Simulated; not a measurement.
Hs VI, 103 electrons, occupied as [Rn] 5f14 6d3.

Method: non-relativistic Kohn-Sham, TPSS, spin-polarised, spherical densities, point nucleus; open shells are filled with parallel spins first (spin-orbit coupling, left out, can overturn this in heavy ions); meta-GGA in the generalised Kohn-Sham scheme; relativity is left out, which matters for an element this heavy; computed with a radial shooting solver on a logarithmic mesh with Libxc functionals.

Energy parts (eV):
total: -1021872.23
kinetic: 1021702.23
electron-nucleus: -2417713.35
Hartree: 389479.13
exchange-correlation: -15340.24

Orbitals (lengths in bohr, moments of r in powers of bohr; r(max) is where P^2 peaks):
orbital  occ.  eigenvalue (eV)   <1/r>    r(max)
1s up       1        -140269.2   107.5  0.009291
1s down     1        -140269.2   107.5  0.009291
2s up       1        -25178.05   25.65   0.05004
2s down     1        -25177.90   25.65   0.05004
2p up       3        -24486.28   25.70   0.03866
2p down     3        -24486.18   25.70   0.03866
3s up       1        -6735.420   10.25    0.1339
3s down     1        -6735.381   10.25    0.1339
3p up       3        -6385.710   10.22    0.1251
3p down     3        -6385.672   10.22    0.1251
3d up       5        -5734.360   10.19   0.09686
3d down     5        -5734.275   10.19   0.09686
4s up       1        -1896.073   4.796    0.2860
4s down     1        -1896.019   4.796    0.2860
4p up       3        -1725.382   4.727    0.2815
4p down     3        -1725.314   4.727    0.2815
4d up       5        -1405.585   4.598    0.2675
4d down     5        -1405.483   4.598    0.2675
4f up       7        -956.2359   4.413    0.2204
4f down     7        -956.1319   4.413    0.2204
5s up       1        -486.4522   2.335    0.5646
5s down     1        -486.2795   2.334    0.5647
5p up       3        -413.3462   2.251    0.5745
5p down     3        -413.1813   2.250    0.5746
5d up       5        -281.4902   2.070    0.5963
5d down     5        -281.3102   2.070    0.5964
5f up       7        -116.3455   1.702    0.6474
5f down     7        -115.9412   1.707    0.6473
6s up       1        -119.3361   1.032     1.165
6s down     1        -117.3814   1.042     1.158
6p up       3         -96.2228  0.9465     1.243
6p down     3         -93.9917  0.9545     1.235
6d up       3         -59.6989  0.7619     1.469
6d down     0         -57.2377  0.7613     1.468

The highest occupied level is 6d up at -59.699 eV. The electron density at the nucleus is 9.142e+05 e/bohr^3. The spin density at the nucleus is -4.242 e/bohr^3 (1s -0.008, 2s -0.228, 3s -0.212, 4s 0.068, 5s 0.759, 6s -4.621). Virial ratio -V/T = 2.00017. Spin moment in Bohr magnetons: 3. Summed over all electrons, <r^2> = 45.41 bohr^2, which gives a Langevin (diamagnetic) susceptibility term of -36 x 10^-6 cm^3/mol. The density falls to 0.001 e/bohr^3 at r = 3.19 bohr. For comparison, the ionisation energy in NIST's Atomic Spectra Database is 64.0 eV (semi-empirical). In exact Kohn-Sham theory the highest level is minus the ionisation energy, but local and semilocal functionals leave it too shallow, through self-interaction and a potential that decays too fast; potentials with the right tail come closer.

The run behind this took 0.27 s of wall time on one thread (processor not recorded).
